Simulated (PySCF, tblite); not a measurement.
Species: C4H5BF2S.
SMILES with atom numbers: `[F:1][B:2]([F:3])[C@@H:4]1[CH2:5][CH2:6][C:7]1=[S:8]` (hydrogens: H9 on C4; H10, H11 on C5; H12, H13 on C6)

Structure used (GFN2-xTB), in Å, numbered top down from 1:
```xyz
13
C4H5BF2S angstrom
F      3.0240   -0.0489    0.1838
B      1.8372   -0.2267   -0.3480
F      1.8294   -0.2974   -1.6623
C      0.5082   -0.3146    0.5049
C     -0.7431   -0.9007   -0.1963
C     -1.3895    0.4946   -0.2104
C     -0.2301    1.0101    0.5799
S      0.0920    2.4053    1.3074
H      0.7194   -0.7136    1.4994
H     -0.5527   -1.3251   -1.1787
H     -1.2762   -1.6238    0.4152
H     -1.4687    0.9478   -1.1983
H     -2.3543    0.5934    0.2855
```

Jobs on this species (13 atoms, 68 electrons) with PySCF (density fitting). Hardware of each: one thread, Arm Neoverse V1 (aarch64), on a shared host. The host was shared with other jobs, so the times are rough.

Question: Rank these jobs by wall time, shortest first.
B. PBE0/pcSseg-1; shieldings, ring-centre shieldings, charges and field gradients; 168 basis functions
C. CAM-B3LYP/def2-SVPD; 8 singlets by full TDDFT, 3 Tamm–Dancoff triplets, polarisability; 213 basis functions

Answer: B (26 s), C (55 s).

All jobs:

```csv
level and settings,work,basis functions,SCF cycles,wall time
PBE0/pcSseg-1,"shieldings, ring-centre shieldings, charges and field gradients",168,13,26 s
CAM-B3LYP/def2-SVPD,"8 singlets by full TDDFT, 3 Tamm–Dancoff triplets, polarisability",213,13,55 s
```
